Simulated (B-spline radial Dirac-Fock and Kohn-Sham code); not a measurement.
What relativity does to the binding energies of Ac⁷⁵⁺

System: the Ac⁷⁵⁺ ion, [Ne] 3s2 3p2.

Both columns are ΔSCF binding energies of the configuration average from a radial B-spline solver: non-relativistic Hartree-Fock with a point nucleus, and Dirac-Fock with a finite nucleus and the Coulomb interaction alone, averaged over the two j levels with weights 2j+1.

```
shell  Hartree-Fock (eV)  Dirac-Fock (eV)  shift (eV)  shift (%)
   1s           101149.1         114511.5   +13362.39     +13.21
   2s            22809.2          26682.2    +3872.95     +16.98
   2p            22310.2          23767.8    +1457.52      +6.53
   3s             9529.4          10746.2    +1216.86     +12.77
   3p             9364.1           9920.0     +555.89      +5.94
```

Relativity binds 1s, 2s, 2p, 3s, 3p more strongly, among those listed most of all 2s in relative terms.

Values without a named source are computed, but for edge energies of neutral atoms, which are taken from tables.
